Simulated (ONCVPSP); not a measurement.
# Building the ONCV potential for chromium (PBEsol, scalar-relativistic).

Input for ONCVPSP 4.0.1:

```
# ATOM AND REFERENCE CONFIGURATION
# atsym  z   nc   nv     iexc    psfile
  Cr 24.00    5    2  -116133      upf
#
#   n    l    f
    1    0    2.00
    2    0    2.00
    2    1    6.00
    3    0    2.00
    3    1    6.00
    3    2    4.00
    4    0    2.00
#
# PSEUDOPOTENTIAL AND OPTIMIZATION
# lmax
    2
#
#   l,   rc,      ep,       ncon, nbas, qcut
    0    1.85    0.00    4    9    3.50
    1    1.85    0.27    4    8    4.50
    2    1.45    0.00    4    9    9.00
#
# LOCAL POTENTIAL
# lloc, lpopt,  rc(5),   dvloc0
    4    5    1.45    3.00
#
# VANDERBILT-KLEINMAN-BYLANDER PROJECTORs
# l, nproj, debl
    0    1    3.80
    1    1    3.20
    2    1    2.40
#
# MODEL CORE CHARGE
# icmod, fcfact, rcfact
    3    4.50    1.20
#
# LOG DERIVATIVE ANALYSIS
# epsh1, epsh2, depsh
   -2.00    5.00    0.02
#
# OUTPUT GRID
# rlmax, drl
    6.00    0.01
#
# TEST CONFIGURATIONS
# ncnf
    4
# nvcnf
#   n    l    f
    2
    3    2    5.00
    4    0    1.00
#
    2
    3    2    5.00
    4    0    0.00
#
    2
    3    2    4.00
    4    0    0.00
#
    3
    3    2    5.00
    4    0    0.00
    4    1    1.00
#
```

Command:

```bash
oncvpsp.x < Cr.dat > Cr.out
```

Output (shortened: citation, most of the input echo, consistency checks and plot data are left out):

```
ONCVPSP  (Optimized Norm-Conservinng Vanderbilt PSeudopotential)
scalar-relativistic version 4.0.1

#   n    l    f        energy (Ha)
    1    0    2.00    -2.1602135E+02
    2    0    2.00    -2.4651974E+01
    2    1    6.00    -2.0752653E+01
    3    0    2.00    -2.8571090E+00
    3    1    6.00    -1.8068292E+00
    3    2    4.00    -2.2110068E-01
    4    0    2.00    -1.8111876E-01

Reference configufation results
  iterations    29
  all-electron total energy (Ha)   -1.04945634D+03

Begin loop to  construct optimized pseudo wave functions
and semi-local pseudopoentials for all angular momenta

Calculating optimized projector #   1

 for l=   0

    Fraction of norm inside rc  0.102290
    Optimizing pswf for qcut=   3.50 a_B^-1,  ecut=   6.14 Ha

optimize: ERROR ps0norm > uunorm, code will stop
```

The run stopped because the continuity conditions at rc already need more norm inside rc than the all-electron wave has, so norm conservation cannot be met.

The run took about 0.46 s on one core of a shared server CPU.
